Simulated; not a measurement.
Reactions of BrH3Si, SMILES `[SiH3]Br`.

Computed with an electronic-structure code on PBE0-D4/def2-TZVP structures; ΔE is electronic, products minus reactants. CBS: MP2 limit from def2 TZ/QZ plus the TZ coupled-cluster correction, frozen cores. This one scheme is used for every species. Functionals use def2-TZVPP. B3LYP here is the variant with VWN-RPA as its local correlation; programs differ in this. For As, Br outer-core shells are correlated without core-valence functions, which leaves a few kJ/mol of doubt a bond. Scalar relativity is left out up to krypton. Each species was taken in one conformer, which may not be the lowest.

```csv
reaction,ωB97M-V (kJ/mol),CCSD/CBS(def2) (kJ/mol),ωB97X-V (kJ/mol),B3LYP-D4 (kJ/mol)
`[SiH3]Br` + `CCB(O)O` → `CCB(O)O[SiH3]` + HBr,5,4,4,-1
`[SiH3]Br` + `FC[SiH2]S` → `FC([SiH3])[SiH2]S` + HBr,101,107,102,99
`[SiH3]Br` + `CNB[SiH3]` → `CN([SiH3])B[SiH3]` + HBr,64,66,65,62
`[SiH3]Br` + `O[Si](O)(F)O[SiH3]` → `O[Si](F)(O[SiH3])O[SiH3]` + HBr,-11,-13,-12,-18
`[SiH3]Br` + `OC[SiH](O)F` → `O[SiH](F)[SiH2]Br` + CH₃OH,8,3,2,-2
`[SiH3]Br` + `BO[SiH3]` → `[SiH3]BO[SiH3]` + HBr,116,117,112,109
`[SiH3]Br` + `OC1=CN1` → `Br[SiH2]C1=CN1` + H₂O,-83,-98,-78,-83
`[SiH3]Br` + `C[As](C)C` → `C[As](C)[SiH3]` + `CBr`,103,106,101,95
`[SiH3]Br` + `NC=O` → `O=CN[SiH3]` + HBr,41,41,41,40
```

Question: Give the CCSD(T)/CBS values in the same order. (Best estimate.)

Answer: Computed: 4, 103, 63, -12, 1, 115, -99, 103, 39 kJ/mol.

Largest T1 diagnostic: 0.016, for `NC=O`.

Wall-clock times of runs on species here (2 to 15 atoms): PBE0-D4/def2-TZVPP single point (23 runs), 0.2 to 22 s each on 2 to 4 threads, plus one NVIDIA H100 GPU for 2 of the runs; PBE0-D4/def2-TZVP vibrational analysis (19 runs), 0.8 s to 4.5 min each on 2 to 4 threads. They ran on various AMD EPYC, Arm Neoverse and Intel Xeon processors (where recorded). Some hosts and some GPUs were shared with other jobs. The program was a development build.
